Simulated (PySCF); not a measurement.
# Computed structure and properties of [Hf(NCS)2]2+

System: [Hf(NCS)2]2+ (singlet); start: template (C2v). Method: PySCF 2.14.0, RKS PBE0, Hf def2-SVP with ECP60, N def2-SVP, C def2-SVP, S def2-SVP; non-relativistic Hamiltonian with scalar-relativistic core potentials where named; density fitting; no spin-orbit coupling.

Input of the relaxation:

```python
mol = gto.M(atom='''
Hf     0.00000     0.00000    -0.62006
N      1.90150    -0.00000     0.23094
C      2.98770    -0.00000     0.71704
S      4.45720    -0.00000     1.37464
N     -1.90150     0.00000     0.23094
C     -2.98770     0.00000     0.71704
S     -4.45720     0.00000     1.37464''',
    basis={'Hf': 'def2-SVP', 'N': 'def2-SVP', 'C': 'def2-SVP', 'S': 'def2-SVP'},
    ecp={'Hf': 'def2-SVP'},
    charge=2, spin=0)
mf = dft.RKS(mol, xc='PBE0')
mf.grids.atom_grid = (50, 194)
mf = mf.density_fit()  # fitting sets: Hf def2-universal-JKFIT, N def2-universal-JKFIT, C def2-universal-JKFIT, S def2-universal-JKFIT
mf.conv_tol = 1e-08; mf.max_cycle = 55
mf.kernel(dm0)  # dm0: converged density of the start geometry
# quasi-Newton relaxation in Cartesian coordinates to a largest gradient under 0.00045 Eh/bohr, steps kept in the point group
```

Run from Python with OMP_NUM_THREADS=2; the lines above give its settings. Where DIIS fails, smearing, a level shift and second-order steps follow.
It took 54 s on 2 threads of Intel(R) Xeon(R) 6975P-C (Granite Rapids) (shared host), from the converged density of the start.

Course of the relaxation:

```
step  energy above end (eV)  largest force component within the symmetry (eV/Å)
   0                 1.5628                                               6.456
   1                 0.6611                                               2.018
   2                 0.4012                                               0.946
   3                 0.2610                                               0.937
   4                 0.1154                                               0.463
   5                 0.0705                                               0.366
   6                 0.0533                                               0.409
   7                 0.0315                                               0.405
   8                 0.0179                                               0.393
   9                 0.0066                                               0.416
  10                 0.0047                                               0.263
  11                 0.0012                                               0.088
  12                 0.0003                                               0.074
  13                 0.0000                                               0.011
  14                 0.0000                                               0.004
```

Relaxed geometry (C2v):

```xyz
7

Hf    0.0000    0.0000   -1.1999
N     1.5086    0.0000   -0.0527
C     2.4082    0.0000    0.8141
S     3.5262    0.0000    1.8511
N    -1.5086    0.0000   -0.0527
C    -2.4082    0.0000    0.8141
S    -3.5262    0.0000    1.8511
```

| contact | Å |
| --- | --- |
| Hf1–N2 (NCS) | 1.895 |
| Hf1–N5 (NCS) | 1.895 |

On the finer grid (75, 302):

```
HOMO                                                          : -16.17 eV
LUMO                                                          : -12.86 eV
Dipole about the centre of mass                               : 1.06 D
Set of Mulliken populations of Hf1 outside the core potential : s 2.24, p 6.09, d 1.93, f 0.10
D3(BJ) dispersion energy (not in the energies)                : -0.235 eV
```

```
atom  Mulliken (e)  Löwdin (e)  spin (e)
 Hf1          1.65        1.19      0.00
  N2         -0.29       -0.10      0.00
  C3          0.12       -0.04      0.00
  S4          0.34        0.54      0.00
  N5         -0.29       -0.10      0.00
  C6          0.12       -0.04      0.00
  S7          0.34        0.54      0.00
```

On the grid (50, 194), as all that follows. Harmonic modes: a minimum within the noise of the softest modes; lowest 36 cm⁻¹ (negative: unstable), highest 1947 cm⁻¹, zero-point energy 0.601 eV.

Taking off one NCS (charge -1, singlet; the rest: singlet) in vacuum, both parts rigid, costs 21.59 eV; the small basis without counterpoise inflates it. Most of it is the attraction of opposite charges; other ways to part are cheaper, and one spin state was tried for the rest.

Rigid scan of NCS along the line from its metal:

(distance to N2 (Å), energy (eV)): (1.60, 2.374), (1.70, 0.897), (1.80, 0.192), (1.90, 0.000), (2.00, 0.142), (2.10, 0.491), (2.30, 1.490)

One start shape was tried, so this needn't be the lowest isomer.
